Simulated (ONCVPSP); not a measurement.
Transferability test, ONCV potential for Fr (Z = 87)

- Element: francium (Fr)
- Generator: ONCVPSP 4.0.1
- Type: optimised norm-conserving Vanderbilt (ONCV)
- Functional: LDA (Perdew-Wang 92)
- Relativity: non-relativistic
- Frozen core: [Xe] 4f14 5d10
- Valence charge: 9
- Reference configuration: 6s2 6p6 6d0.5 7s0.5
- Partial waves: 6s+7s: rc 3.80 bohr, ncon 5, nbas 9, qcut 2.6 1/bohr, 2 projectors; 6p: rc 2.15 bohr, ncon 4, nbas 8, qcut 3.1 1/bohr, 2 projectors, debl 3.4 Ha; 6d: rc 4.00 bohr, ncon 3, nbas 8, qcut 2.4 1/bohr, 2 projectors, debl 2.6 Ha
- Local potential: polynomial inside 1.50 bohr (lpopt 4, dvloc0 -1 Ha)
- Core correction: Teter function, fcfact 3.75, rcfact 1.1

Energies are relative to the spin-unpolarised reference configuration 6s2 6p6 6d0.5 7s0.5; without spin polarisation the order of configurations can differ from experiment.

```
valence configuration  charge  ΔE all-electron (eV)  error AE − PS (meV)
      6s2 6p6 6d0 7s0      +1                 3.105                 +1.0
      6s2 6p6 6d1 7s0       0                 0.606                 -0.6
```

Q: What are ΔE and the potential's error for 6s2 6p6 6d0 7s0.5?

A: ΔE = 0.848 eV all-electron; the error (AE − PS) is +0.1 meV.

Q: What are ΔE and the potential's error for 6s2 6p6 6d0 7s1?

A: ΔE = -0.595 eV all-electron; the error (AE − PS) is -0.9 meV.

Levels in the configuration 6s2 6p6 6d0 7s0.5:

| level | all-electron (eV) | pseudo (eV) |
| --- | --- | --- |
| 6s | -25.191 | -25.157 |
| 6p | -14.952 | -14.943 |
| 7s | -3.713 | -3.711 |

Note: ghosts flagged at negative energy: s at -30.4 eV; GHOST(+) flagged for d at 37.7 eV, d at 76.3 eV, p at 104.7 eV. A true bound ghost makes a file unfit for plane-wave use.

The ONCVPSP run behind this needed 6.5 s (wall time) on one thread (processor not recorded).
